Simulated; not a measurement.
Al7+, configuration [He] 2s2 2p1 3p1 (not the ground configuration). Calculated with a radial shooting solver on a logarithmic mesh with Libxc functionals: scalar-relativistic Kohn-Sham, AM05, spin-polarised, spherical densities, finite nucleus; open shells are filled with parallel spins first; Fermi nuclear charge, rms radius 3.061 fm.

Normalised radial functions P(r) = r R(r), r in bohr:

```
   r/bohr * 2s down (the largest magnitude, 1.42, reaches the edge; | marks zero)
 0.006029                             |  *
 0.007543                             |   *
 0.009437                             |   *
  0.01181                             |    *
  0.01465                             |     *
  0.01833                             |       *
  0.02293                             |        *
  0.02869                             |         *
   0.0359                             |           *
  0.04491                             |            *
  0.05618                             |            *
  0.07029                             |            *
  0.08794                             |           *
     0.11                             |        *
   0.1365                             |    *
   0.1708                           * |
   0.2137                    *        |
   0.2674            *                |
   0.3345      *                      |
   0.4185  *                          |
   0.5236  *                          |
    0.655       *                     |
   0.8195              *              |
    1.025                     *       |
    1.283                         *   |
    1.592                            *|
    1.991                             *
    2.491                             *
    3.117                             *
      3.9                             *
```

2s down: eigenvalue -307.36 eV, 1 radial node at r = 0.162 bohr, <r> = 0.542 bohr, 90 % of the charge inside 0.833 bohr.

The run behind this took 0.13 s of wall time on one thread of Arm Neoverse N1. The host was shared with other jobs, which can slow a run.
